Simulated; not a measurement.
Program: an electronic-structure code.

The input (input.yaml):

```yaml
crystal:
  periodic: [false, false, false]
  atoms:
    - { symbol: C, position_ang: [-0.4454, -1.56235, -0.41281] }
    - { symbol: O, position_ang: [0.21528, -0.31394, -0.41328] }
    - { symbol: Ga, position_ang: [0.3768, 1.27646, 0.31623] }
    - { symbol: S, position_ang: [-0.90442, 1.86142, 2.06674] }
    - { symbol: S, position_ang: [1.94806, 2.39962, -0.77835] }
    - { symbol: H, position_ang: [-1.25538, -1.59841, 0.32142] }
    - { symbol: H, position_ang: [-0.86279, -1.73909, -1.40687] }
    - { symbol: H, position_ang: [0.27679, -2.34846, -0.18104] }
    - { symbol: H, position_ang: [-1.4891, 0.66429, 2.07203] }
    - { symbol: H, position_ang: [2.14017, 1.36047, -1.58406] }
basis:
  gaussian: { orbitals: def2-SVP }
hamiltonian:
  xc: b3lyp
  dispersion: d4
neb:
  order_check: false
  images: 7
  f_tol: 0.05
  max_iterations: 8
  initial_path: idpp
  final_atoms:
    - { symbol: C, position_ang: [-0.4454, -1.56235, -0.41281] }
    - { symbol: O, position_ang: [0.21528, -0.31394, -0.41328] }
    - { symbol: Ga, position_ang: [0.3768, 1.27646, 0.31623] }
    - { symbol: S, position_ang: [-0.90442, 1.86142, 2.06674] }
    - { symbol: S, position_ang: [1.94806, 2.39962, -0.77835] }
    - { symbol: H, position_ang: [-1.25538, -1.59841, 0.32142] }
    - { symbol: H, position_ang: [-0.86279, -1.73909, -1.40687] }
    - { symbol: H, position_ang: [0.27679, -2.34846, -0.18104] }
    - { symbol: H, position_ang: [-1.4891, 0.66429, 2.07203] }
    - { symbol: H, position_ang: [2.14017, 1.36047, -1.58406] }
```

Command:

```bash
$ dft run input.yaml --threads 2 --pin off --max-ram 3072MiB --backend cpu --events-out ev --progress --plain --runs-dir out
```

Does this input run?

The program refused the input.

```
Error: invalid value for `neb.final_atoms`: is identical to crystal.atoms — the two endpoints must differ for a path to exist
```

Time and hardware: the B3LYP-D4/def2-SVP path search behind this (10 atoms in its input) lasted 0.03 s of wall time on 2 threads of Arm Neoverse V1. The host was shared, so the time is rough. The program was a development build.
